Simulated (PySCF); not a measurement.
**Deuteron quadrupole couplings in `C[C@H](F)C[SiH2][SiH2][SiH2]F`**

Compound: C₃H₁₂F₂Si₃.
Z-matrix (Å and degrees, GFN2-xTB geometry), rows numbered from 1:
```
C 
C   1  1.5198
F   2  1.3980  1  107.91
C   2  1.5168  1  113.64  3  -120.93
Si  4  1.9144  2  112.24  1   166.70
Si  5  2.3233  4  109.23  2   -67.13
Si  6  2.3120  5  116.06  4   -21.04
F   7  1.6254  6  106.35  5   -26.80
H   1  1.0879  2  109.67  3    62.32
H   1  1.0862  2  109.76  3  -177.82
H   1  1.0877  2  110.43  3   -57.56
H   2  1.0978  1  110.82  3   113.98
H   4  1.0909  2  108.94  1    45.26
H   4  1.0889  2  107.88  1   -70.52
H   5  1.4730  4  106.10  2    58.17
H   5  1.4718  4  104.93  2   169.46
H   6  1.4714  5  111.15  4   103.15
H   6  1.4785  5  108.06  4  -144.17
H   7  1.4577  6  118.20  5    87.30
H   7  1.4629  6  117.62  5  -139.35
```

Level: PBE0/pcSseg-1 (PySCF, non-relativistic); Q(2H) = 0.00286 b; rigid geometry, the same for H and D, with no vibrational averaging.

Question: Rank these positions by the coupling χzz of a deuteron there, largest first.
A. H20 (Si–H hydrogen)
B. H13 (methylene hydrogen)
C. H11 (methyl hydrogen)
D. H12 (methine hydrogen)

Answer: C (211 kHz), B (204 kHz), D (189 kHz), A (108 kHz).

Question: Tabulate Vzz, the asymmetry η and χzz = 234.96 MHz × Q × Vzz for every hydrogen position.

Answer: 
```
atom  bonded to  bond length (Å)  Vzz (au)     η  χzz (kHz)
  H9         C1            1.088    0.3108  0.03        209
 H10         C1            1.086    0.3162  0.03        212
 H11         C1            1.088    0.3135  0.02        211
 H12         C2            1.098    0.2812  0.06        189
 H13         C4            1.091    0.3037  0.03        204
 H14         C4            1.089    0.3159  0.04        212
 H15        Si5            1.473    0.1581  0.02        106
 H16        Si5            1.472    0.1587  0.01        107
 H17        Si6            1.471    0.1610  0.02        108
 H18        Si6            1.478    0.1552  0.01        104
 H19        Si7            1.458    0.1642  0.04        110
 H20        Si7            1.463    0.1603  0.03        108
```

Question: Average by the element that carries the hydrogen.

Answer: on C: 206 kHz over 6 positions, mean bond length 1.090 Å; on Si: 107 kHz over 6 positions, mean bond length 1.469 Å.

Question: How does χzz go with the bond length over the 6 C–H bonds?

Answer: A straight-line fit has a slope of -21.1 kHz for each 0.01 Å, with a correlation coefficient of -0.97, over lengths from 1.086 to 1.098 Å. The longer bonds have the smaller couplings here.

Question: A static deuteron (I = 1) shows a doublet split by (3/2)χ, (3/4)χ(1 + η) and (3/4)χ(1 − η) with the field along z, y and x of the gradient. What are these for H18?

Answer: With |χ| = 104.3 kHz and η = 0.013: 156, 79 and 77 kHz, to first order and without motion.

One conformer (not necessarily the lowest) at the GFN2-xTB geometry, without solvent, vibrations or thermal averaging. GFN2-xTB bond lengths can be off by several hundredths of an ångström, more for odd bonds, and the gradients follow them. A larger basis could move these couplings by a tenth or more.

Time and hardware: the PBE0/pcSseg-1 NMR shielding run behind this (20 atoms in its input) needed 69 s on one thread of Arm Neoverse N1, with a peak memory of 0.96 GiB. The host was shared with other jobs.
